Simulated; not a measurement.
Total energies of In(OMe2)H3 (C₂H₉InO) from the program at r2SCAN-D4/def2-TZVP, gas phase (1 Eh = 27.2114 eV = 2625.5 kJ/mol). The reference geometry is relaxed at r2SCAN-D4/def2-SVP.

```xyz
13

In    1.0485    1.6933   -0.6603
O    -0.3161    0.0209    0.3276
C     0.3487   -0.9398    1.1352
C    -1.3191   -0.5448   -0.5038
H     1.0822   -0.3992    1.7475
H     0.8685   -1.6904    0.5119
H    -0.3773   -1.4492    1.7928
H    -0.8834   -1.2754   -1.2098
H    -2.0855   -1.0447    0.1140
H    -1.7798    0.2786   -1.0650
H    -0.2792    2.6433   -1.2529
H     1.8352    0.5859   -1.7530
H     1.8572    2.1216    0.8158
```

```tsv
state	geometry	energy (Eh)
charge 0 singlet	reference	-346.97625
charge 1 doublet	reference	-346.63326
free In atom (doublet)	–	-190.18147
free O atom (triplet)	–	-75.05861
free C atom (triplet)	–	-37.83292
free H atom (doublet)	–	-0.49993
```

In the def2 sets In takes a core potential; there is no spin–orbit coupling.

(1) Work out the vertical ionisation energy to the doublet.

(2) What is the binding energy per atom against free atoms?

(1) E(charge 1 doublet) − E(charge 0 singlet) = -346.63326 − (-346.97625) = 0.34299 Eh = 9.33 eV. For comparison, −ε of the highest occupied level is 6.51 eV at this level, 2.82 eV less.

(2) Atoms: 1 × (-190.18147) + 1 × (-75.05861) + 2 × (-37.83292) + 9 × (-0.49993) = -345.40529 Eh. Binding: -345.40529 − (-346.97625) = 1.57096 Eh = 42.75 eV, or 3.29 eV for each of 13 atoms (no zero-point energy, no counterpoise term).

Run times: of two timed runs behind this (r2SCAN-D4/def2-TZVP single point; inputs of 13 atoms), the shorter needed 2.3 s of wall time and the longer 9.5 s, on 4 threads of Intel Xeon at 2.6 GHz. Launch command: `dft run in.yaml --threads 4 --pin off --events-out ev --progress --plain --max-ram 3916MiB`. The hosts were shared, and the program was a development build.
